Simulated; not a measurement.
Reactions of AlH$_{5}$S$_{2}$Si (`[SiH3][S][AlH][SH]`).

Isolated molecules relaxed with PBE0-D4/def2-TZVP; ΔE leaves out vibrations. CCSD(T)/CBS is the MP2 limit (def2-TZVPP, def2-QZVPP) plus CCSD(T) − MP2 in def2-TZVPP, frozen cores. This one scheme is used for every species. Functionals use def2-TZVPP. def2 core potentials past Kr. For Ga, Ge, Sb outer-core shells are correlated without core-valence functions, which leaves a few kJ/mol of doubt a bond. Scalar relativity is left out up to krypton. Each species was taken in one conformer, which may not be the lowest. Close contacts that the SMILES don't draw, and that count in the energies: B···O 1.69 Å in `OC[BH][AlH][SH]`.

| reaction | ωB97M-V (eV) | HF/CBS(def2) (eV) | B2PLYP (eV) | PBE0-D4 (eV) | CCSD(T)/CBS(def2) (eV) |
| --- | --- | --- | --- | --- | --- |
| `[SiH3][S][AlH][SH]` + `BC(F)[SiH3]` → `BC(F)([SiH3])[SiH3]` + `[SH][AlH][SH]` | 0.54 | 0.61 | 0.56 | 0.59 | 0.56 |
| `[SiH3][S][AlH][SH]` + `C[O][Ga]([NH2])[NH2]` → `C[O][AlH][S][SiH3]` + `[NH2][Ga]([NH2])[SH]` | -0.61 | -0.68 | -0.61 | -0.58 | -0.58 |
| `[SiH3][S][AlH][SH]` + `[OH][GeH]([OH])[F]` → `[OH][AlH][SH]` + `[OH][GeH]([F])[S][SiH3]` | -0.29 | -0.24 | -0.29 | -0.24 | -0.26 |
| `[SiH3][S][AlH][SH]` + `[SiH3][SbH][Cl]` → `[SiH3][Sb]([SiH3])[Cl]` + `[SH][AlH][SH]` | 0.23 | 0.29 | 0.21 | 0.18 | 0.19 |
| `[SiH3][S][AlH][SH]` + `OC[BH][AlH2]` → `OC[BH][AlH][SH]` + `[AlH2][S][SiH3]` | -0.17 | 0.30 | -0.10 | -0.15 | -0.12 |
| `[SiH3][S][AlH][SH]` + SiH₄ → `[SiH3][AlH][S][SiH3]` + H₂S | 1.16 | 1.23 | 1.17 | 1.03 | 1.13 |
| `[SiH3][S][AlH][SH]` + `[SiH3][CH2][GaH][SH]` → `[SiH3][CH2][AlH][S][SiH3]` + `[SH][GaH][SH]` | 0.09 | 0.07 | 0.10 | 0.09 | 0.15 |
| `[SiH3][S][AlH][SH]` + `C=NC#CC` → `C=[N][AlH][SH]` + `CC#CS[SiH3]` | 0.40 | 0.33 | 0.38 | 0.54 | 0.43 |

Largest T1 diagnostic: 0.014, for `BC(F)([SiH3])[SiH3]`.

Wall-clock times of runs on species here (3 to 14 atoms): PBE0-D4/def2-TZVPP single point (24 runs), 0.25 to 12 s each on 2 to 4 threads; CCSD(T)/def2-QZVPP single point (4 runs), 6 to 12 s each on 2 threads, plus one NVIDIA H100 GPU for 2 of the runs; PBE0-D4/def2-TZVP relaxation (24 runs), 0.6 s to 9 min each on 2 to 4 threads; PBE0-D4/def2-TZVP vibrational analysis (19 runs), 2.9 s to 8.5 min each on 2 to 4 threads. They ran on various AMD EPYC, Arm Neoverse and Intel Xeon processors (where recorded). Some hosts and some GPUs were shared, and the program was a development build.
